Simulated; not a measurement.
Geometry optimisation, DFT PBE, scalar-relativistic, plane waves, PAW.

input.yaml

```yaml
crystal:
  lattice:
    - [8.591347, 0.0, 0.0]
    - [0.0, 8.591347, 0.0]
    - [0.0, 0.0, 16.05]
  atoms:
    - { symbol: Al, position: [0.0, 0.0, 0.0623053] }
    - { symbol: Al, position: [0.33333335, 0.0, 0.0623053] }
    - { symbol: Al, position: [0.6666667, 0.0, 0.0623053] }
    - { symbol: Al, position: [0.0, 0.33333335, 0.0623053] }
    - { symbol: Al, position: [0.33333335, 0.33333335, 0.0623053] }
    - { symbol: Al, position: [0.6666667, 0.33333335, 0.0623053] }
    - { symbol: Al, position: [0.0, 0.6666667, 0.0623053] }
    - { symbol: Al, position: [0.33333335, 0.6666667, 0.0623053] }
    - { symbol: Al, position: [0.6666667, 0.6666667, 0.0623053] }
    - { symbol: Al, position: [0.16666667, 0.16666667, 0.18847352] }
    - { symbol: Al, position: [0.50000002, 0.16666667, 0.18847352] }
    - { symbol: Al, position: [0.83333337, 0.16666667, 0.18847352] }
    - { symbol: Al, position: [0.16666667, 0.50000002, 0.18847352] }
    - { symbol: Al, position: [0.50000002, 0.50000002, 0.18847352] }
    - { symbol: Al, position: [0.83333337, 0.50000002, 0.18847352] }
    - { symbol: Al, position: [0.16666667, 0.83333337, 0.18847352] }
    - { symbol: Al, position: [0.50000002, 0.83333337, 0.18847352] }
    - { symbol: Al, position: [0.83333337, 0.83333337, 0.18847352] }
    - { symbol: Al, position: [0.0, 0.0, 0.31464174] }
    - { symbol: Al, position: [0.33333335, 0.0, 0.31464174] }
    - { symbol: Al, position: [0.6666667, 0.0, 0.31464174] }
    - { symbol: Al, position: [0.0, 0.33333335, 0.31464174] }
    - { symbol: Al, position: [0.33333335, 0.33333335, 0.31464174] }
    - { symbol: Al, position: [0.6666667, 0.33333335, 0.31464174] }
    - { symbol: Al, position: [0.0, 0.6666667, 0.31464174] }
    - { symbol: Al, position: [0.33333335, 0.6666667, 0.31464174] }
    - { symbol: Al, position: [0.6666667, 0.6666667, 0.31464174] }
    - { symbol: Al, position: [0.44444446, 0.11111112, 0.44485981] }
    - { symbol: Cl, position: [0.44444446, 0.44444446, 0.42990654] }
    - { symbol: Cl, position: [0.6680696, 0.20078483, 0.47666667] }
    - { symbol: Cl, position: [0.25497596, 0.25994412, 0.47666667] }
basis:
  ecutwfc: 420.0
kpoints:
  mp_grid: { grid: [3, 3, 1] }
hamiltonian:
  xc: pbe
  pseudopotentials: { kind: paw, paw: { folder: soft_1 } }
scf:
  occupations: { method: gaussian, width: 0.15 }
  lower_state_search: "off"
relax:
  f_tol: 0.03
  max_steps: 60
  adjacent_minimum: "off"
  constraints: [{ sites: [0, 1, 2, 3, 4, 5, 6, 7, 8] }]
```

Launched with:

```bash
$ dft run input.yaml --threads 4 --pin off --max-ram 10240MiB --backend cpu --events-out ev --progress --plain --runs-dir out
```

Question: Where does it end, and by what steps?

Answer: It converged. The force dipped under the threshold on the way, but the program's further checks kept it going. Limits of this set-up: coarse k mesh, thin slab, slab without dipole correction, odd electron count without spin, no dispersion correction for a molecule that may bind weakly, a typed lattice constant that wasn't relaxed here. After 19 steps the energy has fallen by 3.656 eV; Cl31 moved furthest, 2.49 Å. Joined: Al24–Al28 (3.41 → 2.88 Å).

| step | energy less start (eV) | largest force component (eV/Å) | accepted |
| --- | --- | --- | --- |
| 0 | 0.0000 | 3.910 | yes |
| 1 | -1.3945 | 1.667 | yes |
| 2 | -1.9688 | 0.921 | yes |
| 3 | -2.4220 | 0.721 | yes |
| 4 | -2.8027 | 0.657 | yes |
| 5 | -3.1075 | 0.534 | yes |
| 6 | -3.3294 | 0.344 | yes |
| 7 | -3.4707 | 0.228 | yes |
| 8 | -3.5375 | 0.089 | yes |
| 9 | -3.5644 | 0.067 | yes |
| 10 | -3.5862 | 0.060 | yes |
| 11 | -3.6065 | 0.067 | yes |
| 12 | -3.6219 | 0.075 | yes |
| 13 | -3.6289 | 0.130 | yes |
| 14 | -3.6394 | 0.051 | yes |
| 15 | -3.6471 | 0.119 | yes |
| 16 | -3.6522 | 0.095 | yes |
| 17 | -3.6335 | 0.114 | no |
| 18 | -3.6558 | 0.009 | yes |
| 19 | -3.6561 | 0.020 | yes |

```xyz
31
Lattice="8.5913 0.0000 0.0000 0.0000 8.5913 0.0000 0.0000 0.0000 16.0500" Properties=species:S:1:pos:R:3
Al 0.000 0.000 1.000
Al 2.864 0.000 1.000
Al 5.728 0.000 1.000
Al 0.000 2.864 1.000
Al 2.864 2.864 1.000
Al 5.728 2.864 1.000
Al 0.000 5.728 1.000
Al 2.864 5.728 1.000
Al 5.728 5.728 1.000
Al 1.433 1.407 3.119
Al 4.293 1.407 3.129
Al 7.178 1.433 3.116
Al 1.470 4.282 3.230
Al 4.256 4.289 3.230
Al 7.167 4.292 3.083
Al 1.410 7.152 3.079
Al 4.299 7.145 3.085
Al 7.155 7.143 3.096
Al 0.010 -0.022 5.214
Al 2.826 -0.042 5.278
Al 5.705 -0.055 5.201
Al 0.008 2.814 5.227
Al 2.931 2.766 5.431
Al 5.780 2.847 5.239
Al -0.067 5.725 5.219
Al 2.858 5.831 5.310
Al 5.759 5.710 5.213
Al 4.472 1.264 7.262
Cl 2.764 4.519 7.218
Cl 5.852 2.285 8.568
Cl 3.121 0.083 8.482
```

Whether the end is a true minimum wasn't checked by a vibrational analysis.

Run time: 2.8 min on 4 threads of Arm Neoverse V2, on a shared host, peak memory 2 GiB.
